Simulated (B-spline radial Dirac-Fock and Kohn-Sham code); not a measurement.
Two-hole binding energies of Bh⁵⁺

System: Bh⁵⁺, configuration [Rn] 5f14 6d2 (predicted ground configuration).

Input of the calculation (task.json; shells as n, l, electrons):

```json
{"items": [{
  "Z": 107,
  "q": 5,
  "cfg": [[1, 0, 2], [2, 0, 2], [2, 1, 6], [3, 0, 2], [3, 1, 6], [3, 2, 10], [4, 0, 2], [4, 1, 6], [4, 2, 10], [4, 3, 14], [5, 0, 2], [5, 1, 6], [5, 2, 10], [5, 3, 14], [6, 0, 2], [6, 1, 6], [6, 2, 2]],
  "A": 270,
  "rrms": 5.9733,
  "do": ["binding", "quiet", "double"]
}]}
```

Run with: `python xray_run.py task.json out`

Model: Dirac-Fock ΔSCF + Breit + QED. Program: an atomic code on a B-spline grid. U is the two-hole binding energy less the two single-hole energies, the effective repulsion of the holes after relaxation. Each two-hole energy is an average over J within one jj subconfiguration.

```
          holes  E(a) (eV)  E(b) (eV)  E(ab) (eV)  U (eV)
           1s⁻²   168902.0   168902.0    340585.9  2781.9
   1s⁻¹ 2p3/2⁻¹   168902.0    24516.0    193967.1   549.1
   1s⁻¹ 3p1/2⁻¹   168902.0     8589.6    177763.8   272.2
   1s⁻¹ 3d5/2⁻¹   168902.0     5502.2    174569.6   165.4
           2s⁻²    33843.8    33843.8     68123.5   435.9
   2s⁻¹ 2p1/2⁻¹    33843.8    32798.6     67071.9   429.5
   2s⁻¹ 3p1/2⁻¹    33843.8     8589.6     42625.7   192.2
   2s⁻¹ 3p3/2⁻¹    33843.8     6594.1     40592.5   154.6
   2s⁻¹ 3d5/2⁻¹    33843.8     5502.2     39509.1   163.1
2p1/2⁻¹ 3d3/2⁻¹    32798.6     5859.0     38834.5   176.8
2p1/2⁻¹ 3d5/2⁻¹    32798.6     5502.2           ?       ?
   2p3/2⁻¹ 3s⁻¹    24516.0     9073.6     33758.2   168.7
        3d5/2⁻²     5502.2     5502.2     11127.6   123.3
        5d3/2⁻²      297.0      297.0       619.4    25.3
```

Task: Give the missing two-hole energy and U.

Result: E(ab) = 38467.8 eV and U = 167.0 eV.
